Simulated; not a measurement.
A made-up structure of C2H5BS, closed shell:

```csv
atom,x (Å),y (Å),z (Å)
C1,-0.0396,1.1404,-0.0325
C2,0.1784,-0.2969,-0.4227
B3,0.0898,-1.4688,0.5595
S4,-1.3234,-1.4253,-0.4520
H5,0.9262,1.6101,0.1796
H6,-0.6585,1.2224,0.8627
H7,-1.5662,-2.7458,-0.6690
H8,0.7782,-0.4236,-1.3225
H9,0.5691,-2.0680,1.4599
```

It is relaxed with PBE-D4/def2-SVP and then PBE0-D4/def2-TZVP. Atoms count as bonded within 1.22 times the sum of their covalent radii (H–H: 0.88 Å). The end point is not checked to be a true minimum.

Q: Does its bonding change? (Judge from chemistry; the calculation decides.)

A: Computed: Yes. Formed: none; broken: C2–S4.

Where it ends: The first stage lowers the energy by 5.04 eV in 14 steps. It ends as C₂H₅BS ([CH2][CH][BH][SH]):
```
9
angstrom
C 0.0947 1.0627 0.0806
C 0.6767 -0.1199 -0.1322
B -0.0369 -1.4811 0.0188
S -1.8086 -1.5772 -0.1883
H 0.6401 1.9990 0.0111
H -0.9538 1.1382 0.3558
H -1.9613 -2.8738 0.1222
H 1.7399 -0.1196 -0.3682
H 0.5631 -2.4839 0.2631
```

Labels in which every atom is bracketed show which atoms are joined, not bond orders.

For scale, one of the runs: PBE0-D4/def2-TZVP relaxation, 160 basis functions, launched by `dft run in.yaml --threads 2 --pin off --events-out ev --progress --plain --max-ram 4352MiB`. Hardware: 2 CPU threads of an AMD EPYC 7B13, shared host. Wall time about 25 s.
